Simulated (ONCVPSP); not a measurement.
# Building the ONCV potential for neptunium (Np) (PBE, scalar-relativistic).

| Item | Value |
| --- | --- |
| Element | neptunium (Np) |
| Generator | ONCVPSP 4.0.1 |
| Type | optimised norm-conserving Vanderbilt (ONCV) |
| Functional | PBE |
| Relativity | scalar-relativistic |
| Frozen core | [Xe] 4f14 5d10 |
| Valence charge | 15 |
| Reference configuration | 5f4 6s2 6p6 6d1 7s1.5 (charge +0.5) |
| Partial waves | 6s+7s: rc 2.45 bohr, ncon 4, nbas 8, qcut 5.9 1/bohr, 2 projectors; 6p: rc 2.00 bohr, ncon 4, nbas 8, qcut 3.7 1/bohr, 2 projectors, debl 3.7 Ha; 6d: rc 2.45 bohr, ncon 3, nbas 6, qcut 3.9 1/bohr, 2 projectors, debl 2.2 Ha; 5f: rc 1.35 bohr, ncon 4, nbas 7, qcut 9.6 1/bohr, local |
| Local potential | the f channel |
| Core correction | polynomial model core, fcfact 0.2 |

Calculated quality:

| Quantity | Value |
| --- | --- |
| Cutoffs needed | 48 Ha and 104 Ha (the cutoffs (Ha) at which the residual kinetic energy of the hardest occupied pseudo-wave falls to 1 and 0.1 mHa per electron) |
| Ghost test | ghosts flagged at negative energy: s at -231.2 eV; GHOST(+) flagged for p at 12.7 eV, d at 68.3 eV; a true bound ghost makes a file unfit for plane-wave use |
| Largest excitation error | -48 meV (all-electron minus pseudo) for 5f4 6s2 6p5 6d1 7s2, out of 4 test configurations |
| rms error of d²Exc/dni dnj | 4.98 mHa without and 1.12 mHa with the model core |

Generation and tests took about 6.5 s on one core of a shared server CPU.
